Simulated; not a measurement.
Reactions of CH7NSiZn, SMILES `C[N]([SiH3])[ZnH]`.

Computed with an electronic-structure code on PBE0-D4/def2-TZVP structures; ΔE is electronic, products minus reactants. CCSD(T)/CBS adds triple-zeta CCSD(T) − MP2 to the extrapolated MP2 energy (def2 sets, frozen cores). This one scheme is used for every species, atoms too. For atomizations the MP2-based limit and the directly extrapolated one differ by several kJ/mol either way, and by 10 to 25 for some Ge, Se and Sn compounds, so smaller differences from it don't rank the levels. Functionals use def2-TZVPP. No spin–orbit coupling; open shells (•) take unrestricted orbitals. Spin–orbit coupling would lower the free atoms: a little for C, Si. Bonds to Zn are less sure, by a few kJ/mol each and by 10 to 20 or more in all where they break to atoms, as the def2 sets lack core-valence functions. Scalar relativity is left out up to krypton. One conformer a species, not always the lowest.

```json
{"reaction": "`C[N]([SiH3])[ZnH]` → `N[CH]([SiH3])[ZnH]`", "ωB97M-V (kcal/mol)": "27.3", "CCSD/CBS(def2) (kcal/mol)": "29.0", "r2SCAN-D4 (kcal/mol)": "27.4", "PBE-D4 (kcal/mol)": "24.0"}
{"reaction": "`C[N]([SiH3])[ZnH]` + `C#CB(C)C` → `C[B](C)[ZnH]` + `C#CN(C)[SiH3]`", "ωB97M-V (kcal/mol)": "37.6", "CCSD/CBS(def2) (kcal/mol)": "40.1", "r2SCAN-D4 (kcal/mol)": "38.6", "PBE-D4 (kcal/mol)": "34.5"}
{"reaction": "`C[N]([SiH3])[ZnH]` → `C[SiH2][NH][ZnH]`", "ωB97M-V (kcal/mol)": "-23.0", "CCSD/CBS(def2) (kcal/mol)": "-23.1", "r2SCAN-D4 (kcal/mol)": "-23.2", "PBE-D4 (kcal/mol)": "-21.7"}
{"reaction": "`C[N]([SiH3])[ZnH]` → C• + 7 H• + N• + Si• + Zn (atom)", "ωB97M-V (kcal/mol)": "805.5", "CCSD/CBS(def2) (kcal/mol)": "793.0", "r2SCAN-D4 (kcal/mol)": "803.9", "PBE-D4 (kcal/mol)": "806.4"}
{"reaction": "`C[N]([SiH3])[ZnH]` + `OCC(F)[SiH3]` → `F[CH]([SiH3])[ZnH]` + `CN([SiH3])CO`", "ωB97M-V (kcal/mol)": "16.0", "CCSD/CBS(def2) (kcal/mol)": "17.5", "r2SCAN-D4 (kcal/mol)": "16.7", "PBE-D4 (kcal/mol)": "14.4"}
{"reaction": "`C[N]([SiH3])[ZnH]` + `NCO[SiH2]F` → `F[SiH2][O][ZnH]` + `CN([SiH3])CN`", "ωB97M-V (kcal/mol)": "-14.7", "CCSD/CBS(def2) (kcal/mol)": "-16.1", "r2SCAN-D4 (kcal/mol)": "-13.8", "PBE-D4 (kcal/mol)": "-12.9"}
```

Question: Give the CCSD(T)/CBS values in the same order. (Estimate.)

Answer: the program gave: 28.5, 40.3, -22.9, 803.0, 17.4, -15.6 kcal/mol.

Largest T1 diagnostic: 0.017, for Zn (atom).

Wall times of runs on species here (7 to 15 atoms): PBE-D4/def2-TZVPP single point (12 runs), 1.6 to 4.2 s each on 2 to 4 threads; PBE0-D4/def2-TZVPP single point (12 runs), 1.9 to 5 s each on 2 to 4 threads; B97M-V/def2-TZVPP single point (10 runs), 4 to 13 s each on 2 to 4 threads; wB97M-V/def2-TZVPP single point (12 runs), 6.5 to 20 s each on 2 to 4 threads; PBE0-D4/def2-TZVP vibrational analysis (10 runs), 85 s to 3.7 min each on 2 to 4 threads; CCSD(T)/def2-TZVPP single point (6 runs), 97 s to 5.6 min each on 4 threads. They ran on various AMD EPYC, Arm Neoverse and Intel Xeon processors (where recorded). Some hosts were shared, so the times are rough. The program was a development build.
